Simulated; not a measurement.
Program: an electronic-structure code.

The input (input.yaml):

```yaml
crystal:
  periodic: [false, false, false]
  atoms:
    - { symbol: B, position_ang: [2.135952, 0.14856, 1.016201] }
    - { symbol: B, position_ang: [0.878716, -0.773517, 1.228166] }
    - { symbol: Cl, position_ang: [0.166999, -1.717957, 2.569685] }
    - { symbol: Al, position_ang: [-0.116935, -0.80862, -0.57878] }
    - { symbol: Si, position_ang: [-1.817141, 0.693929, -0.964452] }
    - { symbol: H, position_ang: [2.048145, 1.329627, 1.035841] }
    - { symbol: H, position_ang: [3.132144, -0.280459, 0.539674] }
    - { symbol: H, position_ang: [0.292434, -1.845197, -1.608266] }
    - { symbol: H, position_ang: [-1.34926, 1.808287, -1.781204] }
    - { symbol: H, position_ang: [-2.366497, 1.282477, 0.249301] }
    - { symbol: H, position_ang: [-2.939257, 0.10597, -1.685566] }
magnetization:
  spin_polarized: true
basis:
  gaussian: { orbitals: STO-3G }
hamiltonian:
  xc: pbe
  dispersion: d4
md:
  timestep: 0.5
  n_steps: 25
  ensemble: nvt_langevin
  temperature: 1000.0
  initial_velocities: maxwell_boltzmann
  seed: 124210
  friction: 0.001
  dt: 0.5
```

Run as:

```bash
$ dft run input.yaml --threads 1 --pin off --max-ram 2048MiB --backend cpu --events-out ev --progress --plain --runs-dir out
```

Problem. Does this input run?

Solution. The input was rejected before any iteration.

```
Error: YAML parse error: error: line 30 column 3: unknown field `dt`, expected one of timestep, n_steps, ensemble, temperature, temperature_schedule, friction, pressure, stress_2d, fix_cell, beads, quantum_up_to, nose_hoover, initial_velocities, initial_site_velocities, seed, constraints, density_extrapolation, masses
  --> <input>:30:3
   |
28 |   seed: 124210
29 |   friction: 0.001
30 |   dt: 0.5
   |   ^ unknown field `dt`, expected one of timestep, n_steps, ensemble, temperature, temperature_schedule, friction, pressure, stress_2d, fix_cell, beads, quantum_up_to, nose_hoover, initial_velocities, initial_site_velocities, seed, constraints, density_extrapolation, masses
```

The PBE-D4/STO-3G dynamics run behind this (11 atoms in its input) lasted 0.02 s of wall time on one thread of Arm Neoverse V2. The host was shared with other jobs. The program was a development build.
